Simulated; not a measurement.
Geometry optimisation, RHF/STO-3G.

Input:

```yaml
crystal:
  periodic: [false, false, false]
  atoms:
    - { symbol: O, position_ang: [-0.7658, 1.3619, 1.3772] }
    - { symbol: Si, position_ang: [-1.5854, 0.7564, -0.0271] }
    - { symbol: C, position_ang: [-0.9158, -0.9306, -0.4277] }
    - { symbol: Si, position_ang: [0.9811, -0.7978, -0.9497] }
    - { symbol: F, position_ang: [1.0694, 0.3377, -2.184] }
    - { symbol: Al, position_ang: [2.3116, -0.2384, 0.8708] }
    - { symbol: H, position_ang: [-1.1639, 2.3203, 1.4599] }
    - { symbol: H, position_ang: [-2.9852, 0.6516, 0.2251] }
    - { symbol: H, position_ang: [-1.3677, 1.6741, -1.1299] }
    - { symbol: H, position_ang: [-1.4696, -1.3795, -1.2163] }
    - { symbol: H, position_ang: [-0.9701, -1.5805, 0.5038] }
    - { symbol: H, position_ang: [1.3548, -2.1084, -1.4461] }
    - { symbol: H, position_ang: [1.632, 0.0096, 2.304] }
    - { symbol: H, position_ang: [3.8616, -0.1056, 0.6688] }
basis:
  gaussian: { orbitals: STO-3G }
hamiltonian:
  xc: hf
relax:
  f_tol: 0.02
  max_steps: 40
scf:
  lower_state_search: "off"
output:
  orbitals: {}
```

Command:

```bash
$ dft run input.yaml --threads 1 --pin off --max-ram 2048MiB --backend cpu --events-out ev --progress --plain --runs-dir out
```

Problem. Where does it end, and by what steps?

Solution. It converged. Limits of this set-up: minimal basis. After 23 steps the energy has fallen by 2.714 eV; H14 moved furthest, 2.12 Å. Joined: O1–Al6 (3.51 → 1.85 Å).

```tsv
step	energy less start (eV)	largest force component (eV/Å)	accepted
0	0.0000	3.039	yes
1	-0.6556	1.251	yes
2	-0.7549	0.442	yes
3	-0.7834	0.206	yes
4	-0.8297	0.176	yes
5	-0.8644	0.115	yes
6	-0.9005	0.342	yes
7	-0.9739	0.671	yes
8	-1.1078	0.566	yes
9	-1.4157	0.740	yes
10	-1.9125	1.220	yes
11	-2.3438	0.619	yes
12	-2.5555	1.018	yes
13	-2.6250	0.520	yes
14	-2.6660	0.601	yes
15	-2.6865	0.444	yes
16	-2.6881	0.711	yes
17	-2.7010	0.087	yes
18	-2.7072	0.162	yes
19	-2.7106	0.154	yes
20	-2.7129	0.112	yes
21	-2.7135	0.063	yes
22	-2.7138	0.078	yes
23	-2.7143	0.019	yes
```

```xyz
14
Properties=species:S:1:pos:R:3
O -0.058 1.066 1.053
Si -1.439 0.681 0.112
C -0.929 -0.820 -0.842
Si 0.958 -1.064 -0.793
F 1.443 -0.688 -2.315
Al 1.638 0.332 0.921
H -0.181 1.805 1.675
H -2.491 0.514 1.059
H -1.694 1.846 -0.667
H -1.278 -0.731 -1.861
H -1.423 -1.685 -0.422
H 1.127 -2.483 -0.702
H 1.838 -0.301 2.245
H 2.477 1.498 0.565
```

Whether the end is a true minimum wasn't checked by a vibrational analysis.

The run took 38 s on 1 thread of Intel(R) Xeon(R) 6975P-C (Granite Rapids), with other jobs on the host, peak memory 0.18 GiB.
